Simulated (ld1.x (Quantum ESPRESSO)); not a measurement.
# neptunium (Np): excitation energies, all-electron against TM

| Property | Result |
| --- | --- |
| Element | neptunium |
| Generator | ld1.x (Quantum ESPRESSO) 7.5 |
| Type | norm-conserving Troullier–Martins (Kleinman–Bylander form) |
| Functional | BLYP |
| Relativity | fully relativistic |
| Frozen core | [Xe] 4f14 5d10 |
| Valence charge | 15 |
| Reference configuration | 5f4 6s2 6p6 6d1 7s0 7p0 (charge +2) |
| Partial waves | 6s (bound): rc 2.60 bohr; 6p (bound): rc 2.50 bohr; 5f (bound): rc 1.35 bohr; 6d (bound): rc 2.60 bohr |
| Local potential | the d channel |
| Core correction | Bessel-smoothed model core, default radius (core density twice the valence density) |

Open shells are filled in proportion to 2j + 1 (rel_dist='average').

Energies are relative to the spin-unpolarised reference configuration 5f4 6s2 6p6 6d1 7s0 7p0; without spin polarisation the order of configurations can differ from experiment. The d channel is local and has no spin–orbit splitting in the pseudo-atom.

**Question.** Give the all-electron excitation energy and the error of the potential for: 5f4 6s2 6p6 6d1 7s2 7p0; 5f4 6s2 6p6 6d1 7s1 7p0; 5f4 6s2 6p6 6d0 7s0 7p0; 5f4 6s2 6p6 6d1 7s1.5 7p0; 5f4 6s2 6p5 6d1 7s2 7p0; 5f4 6s2 6p6 6d1 7s0 7p1; 5f4 6s1 6p6 6d1 7s2 7p0.

**Answer.**

```tsv
valence configuration	charge	ΔE all-electron (eV)	error AE − PS (meV)
5f4 6s2 6p6 6d1 7s2 7p0	0	-19.066	+1709
5f4 6s2 6p6 6d1 7s1 7p0	+1	-12.318	+1086
5f4 6s2 6p6 6d0 7s0 7p0	+3	18.307	+8.3
5f4 6s2 6p6 6d1 7s1.5 7p0	+0.5	-16.350	+1443
5f4 6s2 6p5 6d1 7s2 7p0	+1	10.028	+2652
5f4 6s2 6p6 6d1 7s0 7p1	+1	-8.260	+73
5f4 6s1 6p6 6d1 7s2 7p0	+1	35.502	+2841
```

These tests converged, but a pseudo level misses the all-electron one widely, so the file describes the atom poorly there or has found another state: 5f4 6s2 6p6 6d1 7s2 7p0: 5f by 1.0 eV (a node warning on the way).

The potential misses its own reference levels by up to 0.4 eV.

Cost: the run behind this took 2.5 s (wall time) on one thread (processor not recorded).
